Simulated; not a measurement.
Species: Am XCI. Configuration: [He] 2s2 2p1.

Calculated with a radial shooting solver on a logarithmic mesh with Libxc functionals: Dirac Kohn-Sham, relativistic LDA (MacDonald-Vosko exchange, VWN5 correlation), spin-unpolarised, spherical densities, finite nucleus; open shells fill j = l - 1/2 first; Fermi nuclear charge, rms radius 5.9048 fm.

Energy parts (eV):
part                      energy
total                 -386524.16
kinetic                536783.76
electron-nucleus      -932511.11
Hartree                 10780.82
exchange-correlation    -1577.62

Orbitals (lengths in bohr, moments of r in powers of bohr; r(90%) holds 90 % of the orbital's charge):
orbital  occ.  eigenvalue (eV)  r(90%)      <r^2>       <r^4>  small-component weight
1s1/2       2        -136567.4  0.0242  0.0002400   1.658e-07                1.37e-01
2s1/2       2        -34351.92  0.0827   0.003305  0.00001932                3.44e-02
2p1/2       1        -34005.85  0.0708   0.002221  0.00001052                3.43e-02
2p3/2       0        -29180.23  0.0835   0.003237  0.00002012                2.92e-02

The highest occupied level is 2p1/2 at -34006 eV. The electron density at the nucleus is 7.378e+06 e/bohr^3. Summed over all electrons, <r^2> = 0.009311 bohr^2, which gives a Langevin (diamagnetic) susceptibility term of -0.00737 x 10^-6 cm^3/mol. For comparison, the ionisation energy in NIST's Atomic Spectra Database is 34300 eV (theoretical). In exact Kohn-Sham theory the highest level is minus the ionisation energy; the functional's error, spin-orbit coupling or QED terms that a run lacks, the filling of open shells and the uncertainty of a tabulated value can all part the two. The density falls to 0.001 e/bohr^3 at r = 0.22 bohr.

Beside tabulated values, note that spin-unpolarised runs miss the spin-polarisation part of the exchange energy of open shells.

Timing: the run behind this took 0.03 s of wall time on one thread (processor not recorded).
